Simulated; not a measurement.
The rhodium ion Rh+, configuration [Ar] 3d10 4s2 4p5.75 4d8.25 (fractional occupations, a model configuration). Calculated with a radial shooting solver on a logarithmic mesh with Libxc functionals: Dirac Kohn-Sham, Wu-Cohen GGA, spin-unpolarised, spherical densities, point nucleus; open shells are shared between the two j in proportion to 2j + 1.

Normalised radial functions P(r) = r R(r) (large component), r in bohr:

| r | 5p1/2 |
|---|---|
| 0.003147 | 0.0018 |
| 0.004231 | 0.0028 |
| 0.005689 | 0.0045 |
| 0.007649 | 0.0072 |
| 0.01028 | 0.0115 |
| 0.01383 | 0.0181 |
| 0.01859 | 0.0279 |
| 0.02499 | 0.0417 |
| 0.0336 | 0.0593 |
| 0.04517 | 0.0785 |
| 0.06074 | 0.0927 |
| 0.08166 | 0.0905 |
| 0.1098 | 0.0585 |
| 0.1476 | -0.0088 |
| 0.1984 | -0.0928 |
| 0.2668 | -0.1432 |
| 0.3587 | -0.1028 |
| 0.4823 | 0.0355 |
| 0.6536 | 0.1928 |
| 0.8788 | 0.2291 |
| 1.181 | 0.0849 |
| 1.588 | -0.1764 |
| 2.136 | -0.4269 |
| 2.871 | -0.5549 |
| 3.86 | -0.5223 |
| 5.19 | -0.3621 |
| 6.978 | -0.1710 |
| 9.382 | -0.0512 |
| 12.61 | -0.0087 |

5p1/2 (empty): eigenvalue -6.247 eV, 3 radial nodes at r = 0.143, 0.452, 1.31 bohr, <r> = 3.78 bohr, 90 % of the charge inside 5.69 bohr.

The run behind this took 0.2 s (wall time) on one thread (processor not recorded).
